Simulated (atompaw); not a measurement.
## Scattering properties, PAW (atompaw) potential for calcium

* Element: calcium
* Generator: atompaw 4.2.0.5
* Type: PAW
* Functional: LDA (PW92)
* Relativity: scalar-relativistic
* Frozen core: [Ne]
* Valence charge: 10
* Reference configuration: 3s2 3p6 3d0 4s2 4p0
* Partial waves: 3s (bound): rc 2.05 bohr; 4s (bound): rc 2.20 bohr; 3p (bound): rc 1.95 bohr; 4p (bound, empty): rc 2.20 bohr; 3d (bound, empty): rc 2.00 bohr; 3d channel at 0.9 Ry: rc 2.00 bohr
* Local potential: bessel scheme, radius 1.80 bohr
* Core correction: smooth core density matched at 1.30 bohr
* Augmentation charge: sinc compensation charge, radius 1.70 bohr; PAW radius 2.20 bohr; waves and projectors: custom rrkj vanderbiltortho

The phase is arctan(r·u′/u) with u = r·R(r), unwrapped; energies in Ry, scanned from -5 to 5 Ry. A pole is an energy at which the radial function vanishes at the test radius. The pseudo phase is shifted by a multiple of π to meet the all-electron one at the reference energy, and phase errors are pseudo minus all-electron; the curves can meet again beyond the range given. Levels narrower than the energy grid can be missing from the lists of poles.

```csv
channel,radius (bohr),reference energy (Ry),"poles, all-electron","poles, pseudo",unbroken range about the reference energy with phases within 0.05 rad,phase error 1 Ry above the reference energy (rad)
s,2.22,-0.28,-3.19,"-3.20, 3.98",below 0.9,-0.022
p,2.22,-0.11,-1.66,-1.66,below 1.7,-0.003
d,2.22,-0.16,0.69,0.69,the whole range,+0.000
```

Phases in the s channel:

| E (Ry) | all-electron | pseudo |
| --- | --- | --- |
| -5.00 | 1.296 | 1.293 |
| -4.52 | 1.244 | 1.240 |
| -4.04 | 1.095 | 1.089 |
| -3.56 | -0.811 | -0.813 |
| -3.08 | -1.624 | -1.625 |
| -2.60 | -1.734 | -1.736 |
| -2.12 | -1.792 | -1.794 |
| -1.64 | -1.843 | -1.844 |
| -1.16 | -1.898 | -1.899 |
| -0.68 | -1.970 | -1.970 |
| -0.20 | -2.076 | -2.076 |
| 0.28 | -2.255 | -2.258 |
| 0.76 | -2.601 | -2.627 |
| 1.24 | -3.240 | -3.340 |
| 1.72 | -3.876 | -3.998 |
| 2.20 | -4.218 | -4.324 |
| 2.68 | -4.394 | -4.492 |
| 3.16 | -4.497 | -4.594 |
| 3.64 | -4.565 | -4.668 |
| 4.12 | -4.613 | -4.730 |
| 4.60 | -4.650 | -4.791 |

Time and hardware: the atompaw run behind this took 6.3 s of wall time on one thread (processor not recorded).
